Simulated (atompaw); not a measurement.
**LDA (PW92) PAW (atompaw) dataset for actinium (Ac), scalar-relativistic all-electron reference.**

atompaw 4.2.0.5 was run on this input:

```
Ac 89
LDA-PW scalarrelativistic loggrid 2001 logderivrange -5 5 251
7 7 6 5 0 0
7 0 0
7 1 0
6 2 0
5 3 0
0 0 0
c
c
c
c
c
c
v
c
c
c
c
v
v
c
c
c
v
c
v
3
3.00 2.35 2.55 1.55
y
-0.9
n
n
y
1.6
n
y
-0.5
n
custom polynom2 7 10 vanderbiltortho sinc
bessel
3.00
3.00
3.00
2.60
3.00
3.00
3.00
3.00
PWSCFOUT
UPFDX 0.0125d0 UPFXMIN -7.d0 UPFZMESH 89.d0
END
```

Command:

```bash
atompaw < Ac.input > Ac.log
```

Output (summary file):

```
Completed calculations for Ac (AE)

 Exchange-correlation type: LDA, Perdew-Wang correlation

 Radial integration grid is logarithmic
 r0 =   7.7773785E-05 h =   6.9218669E-03   n =      2001 rmax =   8.0000000E+01

 Scalar relativistic calculation

 AEatom converged in  32 iterations
   nz     =  89.00
   delta  =       1.167864389211E-14

 All Electron Orbital energies:
  n  l      occupancy      energy
  1  0      2.0000000E+00 -7.8692237E+03
  2  0      2.0000000E+00 -1.4541403E+03
  3  0      2.0000000E+00 -3.6381372E+02
  4  0      2.0000000E+00 -9.1557238E+01
  5  0      2.0000000E+00 -2.0944814E+01
  6  0      2.0000000E+00 -4.5942747E+00
  7  0      0.0000000E+00 -1.5050410E+00
  2  1      6.0000000E+00 -1.2212756E+03
  3  1      6.0000000E+00 -2.9864076E+02
  4  1      6.0000000E+00 -7.0246749E+01
  5  1      6.0000000E+00 -1.4492056E+01
  6  1      6.0000000E+00 -3.0472628E+00
  7  1      0.0000000E+00 -1.1004359E+00
  3  2      1.0000000E+01 -2.3926408E+02
  4  2      1.0000000E+01 -4.7859638E+01
  5  2      1.0000000E+01 -7.5113139E+00
  6  2      0.0000000E+00 -1.5492956E+00
  4  3      1.4000000E+01 -2.3756636E+01
  5  3      0.0000000E+00 -1.5576900E+00

 Total energy
   Total                    :   -51379.03215799069585

 ---
 Completed calculations for Ac (SC)

 Exchange-correlation type: LDA, Perdew-Wang correlation

 Radial integration grid is logarithmic
 r0 =   7.7773785E-05 h =   6.9218669E-03   n =      2001 rmax =   8.0000000E+01

 Scalar relativistic calculation

 SCatom converged in   3 iterations
   nz     =  89.00
   delta  =       1.171538866761E-17

 Valence Electron Orbital energies:
  n  l      occupancy      energy
   7  0      0.0000000E+00 -1.5050410E+00
   6  1      6.0000000E+00 -3.0472628E+00
   7  1      0.0000000E+00 -1.1004359E+00
   6  2      0.0000000E+00 -1.5492956E+00
   5  3      0.0000000E+00 -1.5576900E+00

 Total energy
   Total                    :   -51379.03215799038298
   Valence                  :     -888.92523629174593

 PAW parameters:
       lmax =            3
         rc =    3.0072825035512536
        irc =         1527
   rc_shape =    2.3602426183581198
    rc_vloc =    2.5646690553630349
    rc_core =    1.5580506254468744
   Vloc: truncated form - Vps(r)=A.sin(qr)/r for r<rc
   Projector type: improved polynomial pseudization + Vanderbilt ortho.
   Sinc^2 compensation charge shape zeroed at   2.3602E+00

 Number of basis functions     8
 No.   n  nodes  l      Energy         Cp coeff         Occ
  1    7    6    0   -0.1505041E+01  0.1385503E+03  0.0000000E+00
  2  999    7    0   -0.9000000E+00  0.2865890E+02  0.0000000E+00
  3    6    4    1   -0.3047263E+01 -0.2517584E+00  0.6000000E+01
  4    7    5    1   -0.1100436E+01 -0.9272516E+01  0.0000000E+00
  5    6    3    2   -0.1549296E+01  0.3415445E+01  0.0000000E+00
  6  999    4    2    0.1600000E+01 -0.4203946E+00  0.0000000E+00
  7    5    1    3   -0.1557690E+01  0.1659802E+02  0.0000000E+00
  8  999    2    3   -0.5000000E+00 -0.1011055E+02  0.0000000E+00

 Eigenvalues of overlap operator (in the basis of projectors):
    1        3.66574804E-01
    2        1.71210247E+00
    3        2.92841198E+00
    4        8.28978728E+00
    5        1.48420320E+02
    6        2.48487813E+02
    7        8.46093127E+02
    8        1.90370958E+04

 Orbital leakage outside PAW augmentation regions
   orb  is_core?  %out_of_sphere
   1 0    T           0.00
   2 0    T           0.00
   3 0    T           0.00
   4 0    T           0.00
   5 0    T           0.00
   6 0    T           1.01
   7 0    F          67.47
   2 1    T           0.00
   3 1    T          -0.00
   4 1    T           0.00
   5 1    T           0.00
   6 1    F           5.59
   7 1    F          85.43
   3 2    T           0.00
   4 2    T          -0.00
   5 2    T           0.01
   6 2    F          33.52
   4 3    T           0.00
   5 3    F           6.50

 Summary of PAW energies
   Total valence energy     :   -888.92513677490206
   Smooth energy            :      0.87613527684623
   One center               :   -889.80127205174824
   Smooth kinetic           :      3.14858818093103
   Vloc energy              :      0.92704811412976
   Smooth exch-corr         :    -14.69080567795920
   One-center xc            :   -847.74770076500590
```

Note: ghost state, extra bound levels that the all-electron valence spectrum of the same l lacks: s at -45.7 eV. A true bound ghost makes a file unfit for plane-wave use.

The run took about 12 s on one core of a shared server CPU.
